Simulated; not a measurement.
Reactions of F2HInS, SMILES `[F][In]([F])[SH]`.

Computed with an electronic-structure code on PBE0-D4/def2-TZVP structures; ΔE is electronic, products minus reactants. CBS: MP2 limit from def2 TZ/QZ plus the TZ coupled-cluster correction, frozen cores. This one scheme is used for every species. DFT in def2-TZVPP. Elements past krypton have def2 core potentials. For Ga, In, Se outer-core shells are correlated without core-valence functions, which leaves a few kJ/mol of doubt a bond. Scalar relativity is left out up to krypton. One conformer a species, not always the lowest.

| reaction | B2PLYP (eV) | ωB97X-V (eV) | HF/CBS(def2) (eV) | MP2/CBS(def2) (eV) | CCSD(T)/CBS(def2) (eV) |
| --- | --- | --- | --- | --- | --- |
| `[F][In]([F])[SH]` + SiH₄ → `[F][In]([F])[SiH3]` + H₂S | 0.32 | 0.31 | 0.46 | 0.35 | 0.32 |
| `[F][In]([F])[SH]` + H–F → `[F][In]([F])[F]` + H₂S | 0.54 | 0.49 | 0.43 | 0.68 | 0.61 |
| `[F][In]([F])[SH]` + CH₃OH → `O[CH2][In]([F])[F]` + H₂S | 1.06 | 1.09 | 1.40 | 1.09 | 1.08 |
| `[F][In]([F])[SH]` + `C[SeH]` → `C[Se][In]([F])[F]` + H₂S | -0.23 | -0.21 | -0.19 | -0.28 | -0.26 |
| `[F][In]([F])[SH]` + `C[N](C)[GaH2]` → `C[N](C)[In]([F])[SH]` + `[F][GaH2]` | -0.01 | -0.03 | -0.06 | -0.04 | 0.00 |

Largest T1 diagnostic: 0.018, for `[F][In]([F])[F]`.

Wall-clock times of runs on species here: PBE0-D4/def2-TZVP vibrational analysis (12 runs), 1.2 s to 2.8 min each. They ran on 2 to 4 threads of various AMD EPYC and Arm Neoverse processors (where recorded), plus one NVIDIA H100 GPU for one of the runs. Some shared hosts and GPUs; development build.
